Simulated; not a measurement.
C7H7 (SMILES [CH2]c1ccccc1), doublet, at a GFN2-xTB geometry; PBE0/STO-3G run with an electronic-structure code.

Starting point, a job that works:

The program was given this input:
Input:
```yaml
crystal:
  periodic: [false, false, false]
  atoms:
    - {symbol: C, position_ang: [2.36069093, -0.21824476, 0.05084697]}
    - {symbol: C, position_ang: [0.98821196, -0.09135973, 0.02128512]}
    - {symbol: C, position_ang: [0.36211980, 1.18191722, -0.09473152]}
    - {symbol: C, position_ang: [-1.00389933, 1.29830754, -0.12331928]}
    - {symbol: C, position_ang: [-1.81299592, 0.16761062, -0.03905016]}
    - {symbol: C, position_ang: [-1.22914590, -1.09186356, 0.07522167]}
    - {symbol: C, position_ang: [0.13502389, -1.22787791, 0.10543951]}
    - {symbol: H, position_ang: [3.00174025, 0.64238924, -0.01294849]}
    - {symbol: H, position_ang: [2.82985766, -1.18151771, 0.13855539]}
    - {symbol: H, position_ang: [0.98887353, 2.05936443, -0.16014177]}
    - {symbol: H, position_ang: [-1.46011120, 2.27413088, -0.21190846]}
    - {symbol: H, position_ang: [-2.88758400, 0.26695578, -0.06219573]}
    - {symbol: H, position_ang: [-1.85980917, -1.96720581, 0.14040063]}
    - {symbol: H, position_ang: [0.58700044, -2.20505324, 0.19408455]}
basis:
  gaussian:
    orbitals: STO-3G
hamiltonian:
  xc: pbe0
magnetization: {spin_polarized: true, initial_magnetization: 1}
```

It converges to -267.30577 Eh.

Edit:
```diff
   xc: pbe0
-magnetization: {spin_polarized: true, initial_magnetization: 1}
```

**Question.** What does the program do after this edit?

**Answer.** The magnetization block was left out for an open shell. The run ends without an error, but with the result of another method (restricted open-shell): -267.30042 Eh against -267.30577 Eh for the correct input (3.36 kcal/mol). Signs: <S^2> 0.75 in place of 0.82.

Edit:
```diff
   xc: pbe0
-magnetization: {spin_polarized: true, initial_magnetization: 1}
+magnetization: {spin_polarized: true, initial_magnetization: 3}
```

**Question.** What does the program do after this edit?

**Answer.** 3 unpaired electrons were typed, another state of the same parity. The run ends without an error, but with the wrong result: -267.11918 Eh against -267.30577 Eh for the correct input (117.1 kcal/mol). Signs: <S^2> 3.82 in place of 0.82.

Edit:
Input:
```diff
   gaussian:
-    orbitals: STO-3G
+  orbitals: STO-3G
 hamiltonian:
```

**Question.** What happens when this is run?

**Answer.** The block under gaussian lost its indent. The program stops before any SCF cycle: `Error: YAML parse error: error: line 19 column 11: 'gaussian:' is empty; name the basis at 'orbitals', or remove the key`.

Edit:
```diff
 magnetization: {spin_polarized: true, initial_magnetization: 1}
+total_charge: 0.5
```

**Question.** What does the program do after this edit?

**Answer.** The charge isn't a whole number. The program stops before any SCF cycle: `Error: invalid value for 'total_charge': a molecule in open space takes a whole number`.
